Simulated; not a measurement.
Ge+, configuration [Ar] 3d10 4s2 4p1.

Calculated with a radial shooting solver on a logarithmic mesh with Libxc functionals: Dirac Kohn-Sham, PBE, spin-unpolarised, spherical densities, point nucleus; open shells fill j = l - 1/2 first.

Energy parts (eV):
| part | energy |
|---|---|
| total | -57107.581 |
| kinetic | 58318.819 |
| electron-nucleus | -137549.651 |
| Hartree | 24282.711 |
| exchange-correlation | -2159.460 |

Orbitals (lengths in bohr, moments of r in powers of bohr; r(max) is where P^2 peaks; r(90%) holds 90 % of the orbital's charge):
| orbital | occ. | eigenvalue (eV) | r(max) | <r^4> | r(90%) | <r> |
|---|---|---|---|---|---|---|
| 1s1/2 | 2 | -10966.91 | 0.03072 | 0.00002275 | 0.0840 | 0.04700 |
| 2s1/2 | 2 | -1380.190 | 0.1761 | 0.004689 | 0.325 | 0.2098 |
| 2p1/2 | 2 | -1228.619 | 0.1392 | 0.003293 | 0.297 | 0.1812 |
| 2p3/2 | 4 | -1196.745 | 0.1421 | 0.003516 | 0.302 | 0.1848 |
| 3s1/2 | 2 | -177.3784 | 0.5425 | 0.3263 | 0.934 | 0.6241 |
| 3p1/2 | 2 | -127.4130 | 0.5376 | 0.4046 | 0.984 | 0.6398 |
| 3p3/2 | 4 | -123.1368 | 0.5460 | 0.4324 | 1.00 | 0.6505 |
| 3d3/2 | 4 | -38.5818 | 0.5020 | 1.160 | 1.24 | 0.7319 |
| 3d5/2 | 6 | -37.9962 | 0.5049 | 1.197 | 1.25 | 0.7372 |
| 4s1/2 | 2 | -19.8067 | 1.713 | 36.26 | 3.04 | 2.031 |
| 4p1/2 | 1 | -11.3659 | 2.065 | 95.08 | 3.87 | 2.531 |
| 4p3/2 | 0 | -11.1229 | 2.098 | 100.8 | 3.93 | 2.570 |

The highest occupied level is 4p1/2 at -11.366 eV. The density falls to 0.001 e/bohr^3 at r = 3.93 bohr. For comparison, the ionisation energy in NIST's Atomic Spectra Database is 15.935 eV (measured). In exact Kohn-Sham theory the highest level is minus the ionisation energy, but local and semilocal functionals leave it too shallow, through self-interaction and a potential that decays too fast; potentials with the right tail come closer. Summed over all electrons, <r^2> = 28.05 bohr^2, which gives a Langevin (diamagnetic) susceptibility term of -22.2 x 10^-6 cm^3/mol.

Beside tabulated values, note that spin-unpolarised runs miss the spin-polarisation part of the exchange energy of open shells.

Run time: the run behind this took 0.1 s (wall time) on one thread (processor not recorded).
